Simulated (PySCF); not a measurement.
C4H12Ge, triplet, at the geometry of the source list (a higher spin typed on purpose: for a closed-shell molecule this is an excited state); HF/6-31G run with PySCF.

A correct input:

PySCF was given this input:
```python
from pyscf import gto, scf

mol = gto.M(
    atom='''
Ge    0.73830000    1.69310000    0.19690000
C    -0.05660000   -0.13480000   -0.01790000
C    -0.23480000   -0.76880000    1.35770000
C     0.87540000   -0.99630000   -0.86300000
C    -1.41360000   -0.01690000   -0.70370000
H     1.96980000    1.67370000    1.04740000
H     1.12640000    2.30020000   -1.12050000
H    -0.22250000    2.64310000    0.84550000
H    -0.66120000   -1.77000000    1.26630000
H     0.72300000   -0.85220000    1.86990000
H    -0.90450000   -0.16830000    1.97240000
H     1.84840000   -1.09430000   -0.38190000
H     1.02290000   -0.55210000   -1.84820000
H     0.45900000   -1.99480000   -0.99710000
H    -1.30850000    0.41750000   -1.69900000
H    -2.08280000    0.61920000   -0.11980000
H    -1.87860000   -0.99840000   -0.80510000
''',
    basis='6-31g',
    spin=2,
    verbose=4,
)

mf = scf.UHF(mol)
mf.kernel()
```

It converges to -2233.13459 Eh.

Edit:
```diff
-mf = scf.UHF(mol)
+mf = scf.RHF(mol)
 mf.kernel()
```

Problem. What does the program do after this edit?

Solution. A restricted method was typed for an open shell. The run ends without an error, but with the result of another method (restricted open-shell): -2233.13135 Eh against -2233.13459 Eh for the correct input (2.03 kcal/mol). Signs: <S^2> 2.00 in place of 2.01.

Edit:
```diff
 mf = scf.UHF(mol)
+mf.max_cycle = 2
 mf.kernel()
```

Problem. What happens when this is run?

Solution. max_cycle is too small for the SCF. The run doesn't converge: `SCF not converged.`.

Edit:
```diff
 mf = scf.UHF(mol)
-mf.kernel()
+mf.kernel
+print('E =', mf.e_tot)
```

Problem. Predict the outcome of the edited job.

Solution. mf.kernel was named but not called. No SCF is run; the script ends without an error and prints an energy of 0.

Edit:
```diff
-H     1.02290000   -0.55210000   -1.84820000
+H     1,02290000   -0.55210000   -1.84820000
```

Problem. What does the program do after this edit?

Solution. A coordinate of atom 13 has a decimal comma. The run ends without an error, but with the wrong result: -2233.25232 Eh against -2233.13459 Eh for the correct input (-73.9 kcal/mol). Signs: nuclear repulsion 364.15 Eh in place of 378.13 Eh.
